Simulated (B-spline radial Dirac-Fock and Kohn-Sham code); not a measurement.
## Form factor and incoherent scattering function of Rn⁸³⁺

System: Rn⁸³⁺, configuration [He] 2s1.

Level of theory: configuration-average Dirac-Fock orbitals; an atomic code on a B-spline grid. f₀ is the Fourier transform of the spherical electron density, S the Waller-Hartree incoherent function, and s = sin θ/λ. The electron scattering factor follows from the Mott-Bethe formula f_e = 0.023934 Å⁻¹·(Z − f₀)/s².

```
s (Å⁻¹)     f₀      S  f_e (Å)
      0  3.000  0.000        –
   0.05  3.000  0.000  794.610
    0.1  3.000  0.001  198.653
   0.15  2.999  0.002   88.291
    0.2  2.999  0.003   49.664
   0.25  2.998  0.005   31.785
    0.3  2.997  0.007   22.073
   0.35  2.996  0.009   16.217
    0.4  2.994  0.012   12.417
   0.45  2.993  0.015    9.811
    0.5  2.991  0.018    7.947
    0.6  2.987  0.026    5.519
    0.7  2.982  0.035    4.055
    0.8  2.977  0.046    3.105
    0.9  2.971  0.057    2.453
      1  2.964  0.071    1.987
    1.1  2.957  0.085    1.643
    1.2  2.949  0.100    1.380
    1.4  2.931  0.135    1.014
    1.6  2.910  0.173    0.777
    1.8  2.888  0.215    0.614
      2  2.863  0.260    0.497
    2.5  2.792  0.382    0.319
      3  2.712  0.513    0.221
    3.5  2.625  0.645    0.163
      4  2.533  0.772    0.125
      5  2.347  0.999    0.080
      6  2.169  1.182    0.056
```

f₀ starts at the number of electrons, 3. The sum of ⟨r²⟩ over the electrons is 0.004926 bohr². For an ion f_e diverges as s goes to zero, because of the net charge.

Values without a named source are computed, but for edge energies of neutral atoms, which are taken from tables.
